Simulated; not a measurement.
`[SiH3]BOC[SiH3]` + NH₃ → `NC[SiH3]` + `OB[SiH3]`  (substitution at a C–O bond)

Calculated with an electronic-structure code (gas phase, PBE0-D4/def2-TZVP geometries, no zero-point term in ΔE). CCSD(T)/CBS is the MP2 limit (def2-TZVPP, def2-QZVPP) plus CCSD(T) − MP2 in def2-TZVPP, frozen cores. This one scheme is used for every species. DFT in def2-TZVPP. B3LYP here is the variant with VWN-RPA as its local correlation; programs differ in this. One conformer a species, not always the lowest.

```csv
level,ΔE (kJ/mol),difference from CCSD(T)/CBS
r2SCAN-D4,-10.0,1.9
ωB97X-V,-13.4,-1.5
B2PLYP,-14.3,-2.4
PBE0,-16.3,-4.4
B3LYP,-15.0,-3.1
MP2/def2-TZVPP,-15.2,-3.3
HF/def2-QZVPP,-22.0,-10.1
SCS-MP2/def2-QZVPP,-15.1,-3.2
HF/CBS(def2),-21.9,-10.0
CCSD/CBS(def2),-14.6,-2.7
CCSD(T)/CBS,-11.9,0
```

Largest T1 diagnostic among the species: 0.015.

In def2-TZVPP, CCSD(T) changes the Hartree–Fock value by +10.5 kJ/mol (the triples alone add +2.6 kJ/mol) and MP2 changes it by +7.2 kJ/mol. From PBE to PBE0 (25 % exact exchange), in def2-TZVPP and without D4, ΔE moves by −3.4 kJ/mol. The D4 term adds +5.5 kJ/mol with B3LYP and +3.4 kJ/mol with PBE0; it sums over pairs of atoms, weighted by their polarisabilities, and B3LYP, whose exchange is more repulsive, gets the larger term.

CCSD(T)/CBS has its own doubt, a few kJ/mol and more with outer-core shells, so smaller differences from it don't rank the levels.

Wall times of runs on species here (4 to 14 atoms): PBE0-D4/def2-TZVPP single point (4 runs), 0.46 to 4.7 s each on 2 to 4 threads; PBE0-D4/def2-TZVP vibrational analysis (3 runs), 7.5 to 81 s each on 2 threads. They ran on various AMD EPYC and Arm Neoverse processors. The hosts were shared, so the times are rough. The program was a development build.
